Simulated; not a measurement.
Reactions of `[SiH3][Se][GeH3]`.

Gas-phase electronic energies from the program, PBE0-D4/def2-TZVP geometries. CCSD(T)/CBS is the MP2 limit (def2-TZVPP, def2-QZVPP) plus CCSD(T) − MP2 in def2-TZVPP, frozen cores. This one scheme is used for every species. Double bonds are as drawn, so ΔE can hold a change between cis and trans. Functionals use def2-TZVPP. For As, Ge, Se outer-core shells are correlated without core-valence functions, which leaves a few kJ/mol of doubt a bond. Scalar relativity is left out up to krypton. Each species was taken in one conformer, which may not be the lowest.

| reaction | CCSD(T)/CBS(def2) (kJ/mol) |
| --- | --- |
| `[SiH3][Se][GeH3]` + `C/C(BN)=C\F` → `NB[Se][SiH3]` + `C/[C]([GeH3])=C\F` | 37 |
| `[SiH3][Se][GeH3]` + `BNC` → `B[N](C)[GeH3]` + `[SiH3][SeH]` | 64 |
| `[SiH3][Se][GeH3]` + `N=C1OCO1` → `N=C1OC([SiH3])O1` + `[GeH3][SeH]` | 90 |
| `[SiH3][Se][GeH3]` + `N[AsH2]` → `N[AsH][SiH3]` + `[GeH3][SeH]` | 43 |
| `[SiH3][Se][GeH3]` + `NC#CO` → `NC#C[O][GeH3]` + `[SiH3][SeH]` | ? |
| `[SiH3][Se][GeH3]` + `BN` → `NB[Se][SiH3]` + GeH₄ | ? |
| `[SiH3][Se][GeH3]` + `B[NH][GeH3]` → `[GeH3][Se][GeH3]` + `BN[SiH3]` | -34 |
| `[SiH3][Se][GeH3]` + `NBS` → `NB[S][GeH3]` + `[SiH3][SeH]` | 19 |

Task: Fill in the missing values. (Estimate.)

Result: Computed: `[SiH3][Se][GeH3]` + `NC#CO` → `NC#C[O][GeH3]` + `[SiH3][SeH]`: +32.4 kJ/mol; `[SiH3][Se][GeH3]` + `BN` → `NB[Se][SiH3]` + GeH₄: +2.0 kJ/mol.

Largest T1 diagnostic: 0.015, for `N=C1OC([SiH3])O1`.

Wall times of runs on species here (5 to 13 atoms): PBE0-D4/def2-TZVPP single point (21 runs), 0.65 to 4.4 s each on 2 to 4 threads; PBE0-D4/def2-TZVP vibrational analysis (16 runs), 9 s to 2.5 min each on 2 to 4 threads, plus one NVIDIA H100 GPU for one of the runs. They ran on various AMD EPYC, Arm Neoverse and Intel Xeon processors (where recorded). Some hosts and some GPUs were shared with other jobs. The program was a development build.
